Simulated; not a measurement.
Mc I, configuration [Rn] 5f14 6d10 7s2 7p3 (a chosen configuration; the ground configuration is not known).

All-electron calculation, scalar-relativistic Kohn-Sham, r2SCAN, spin-unpolarised, spherical densities, finite nucleus; meta-GGA in the generalised Kohn-Sham scheme; Fermi nuclear charge, rms radius 6.1 fm (estimated from 0.836 A^(1/3) + 0.57 fm). Program: a radial shooting solver on a logarithmic mesh with Libxc functionals.

Energy parts (Ry):
total: -100866.3909
kinetic: 136897.7473
electron-nucleus: -271836.6677
Hartree: 35507.6803
exchange-correlation: -1435.1507

Orbitals (lengths in bohr, moments of r in powers of bohr; r(90%) holds 90 % of the orbital's charge):
| orbital | occ. | eigenvalue (Ry) | <1/r> | r(90%) | <r> | <r^4> |
|---|---|---|---|---|---|---|
| 1s | 2 | -15218.38 | 201.3 | 0.0179 | 0.009298 | 5.219e-08 |
| 2s | 2 | -3144.653 | 47.51 | 0.0621 | 0.03909 | 6.219e-06 |
| 2p | 6 | -2313.752 | 32.57 | 0.0662 | 0.04012 | 8.056e-06 |
| 3s | 2 | -850.3809 | 16.78 | 0.152 | 0.1025 | 0.0002231 |
| 3p | 6 | -629.1961 | 12.77 | 0.170 | 0.1131 | 0.0003486 |
| 3d | 10 | -502.2407 | 11.41 | 0.162 | 0.1048 | 0.0002852 |
| 4s | 2 | -247.3659 | 7.300 | 0.312 | 0.2185 | 0.004143 |
| 4p | 6 | -175.7989 | 5.832 | 0.356 | 0.2475 | 0.006991 |
| 4d | 10 | -127.3674 | 5.194 | 0.376 | 0.2561 | 0.008557 |
| 4f | 14 | -83.50244 | 4.817 | 0.368 | 0.2425 | 0.007660 |
| 5s | 2 | -66.30980 | 3.449 | 0.605 | 0.4306 | 0.05938 |
| 5p | 6 | -42.50543 | 2.789 | 0.707 | 0.5009 | 0.1108 |
| 5d | 10 | -24.63637 | 2.392 | 0.808 | 0.5623 | 0.1860 |
| 5f | 14 | -8.35604 | 1.973 | 0.980 | 0.6557 | 0.4027 |
| 6s | 2 | -13.14165 | 1.602 | 1.21 | 0.8647 | 0.9669 |
| 6p | 6 | -6.45726 | 1.225 | 1.53 | 1.080 | 2.440 |
| 6d | 10 | -1.65031 | 0.8826 | 2.17 | 1.469 | 9.940 |
| 7s | 2 | -1.40271 | 0.6277 | 2.98 | 2.063 | 34.88 |
| 7p | 3 | -0.31629 | 0.3868 | 4.92 | 3.260 | 253.5 |

The highest occupied level is 7p at -4.303 eV. The electron density at the nucleus is 5.382e+07 e/bohr^3 (large components only). Summed over all electrons, <r^2> = 95.65 bohr^2, which gives a Langevin (diamagnetic) susceptibility term of -75.8 x 10^-6 cm^3/mol.

Timing: the run behind this needed 0.19 s of wall time on one thread (processor not recorded).
